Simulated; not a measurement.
Results of a calculation; reference values are marked as such.
All-electron atom: Fm3+ in [Hg] 5f11 6p5 6d1 (not the ground configuration).

Code: a radial shooting solver on a logarithmic mesh with Libxc functionals. Model: scalar-relativistic Kohn-Sham, PBEsol, spin-unpolarised, spherical densities, finite nucleus; Fermi nuclear charge, rms radius 5.89 fm (estimated from 0.836 A^(1/3) + 0.57 fm).

Energy parts (eV):
part                       energy
total                  -943742.87
kinetic                1152908.85
electron-nucleus      -2425948.75
Hartree                 344026.20
exchange-correlation    -14729.17

Orbitals (lengths in bohr, moments of r in powers of bohr; r(90%) holds 90 % of the orbital's charge):
orbital  occ.  eigenvalue (eV)  r(90%)      <r^2>
1s          2        -142549.1  0.0225  0.0002051
2s          2        -27573.91  0.0790   0.003028
2p          6        -22177.16  0.0789   0.002845
3s          2        -7167.075   0.192    0.01944
3p          6        -5697.012   0.204    0.02162
3d         10        -4580.538   0.193    0.01815
4s          2        -1934.774   0.399    0.08813
4p          6        -1456.177   0.439     0.1054
4d         10        -1030.928   0.464     0.1140
4f         14        -600.7418   0.467     0.1078
5s          2        -469.8728   0.798     0.3588
5p          6        -316.0943   0.912     0.4637
5d         10        -170.3174    1.08     0.6244
6s          2         -91.9539    1.75      1.698
6p          5         -55.3285    2.20      2.640
5f         11         -37.6238    1.66      1.326
7s          0         -25.3589    4.08      9.227
6d          1         -24.9009    3.33      5.730
7p          0         -17.7575    5.17      14.88

The highest occupied level is 6d at -24.901 eV. The configuration is held as typed, so some empty levels lie below it. The electron density at the nucleus is 1.366e+07 e/bohr^3 (large components only). The density falls to 0.001 e/bohr^3 at r = 3.57 bohr.

The run behind this needed 0.19 s (wall time) on one thread of Arm Neoverse V2. The host was shared, so the time is rough.
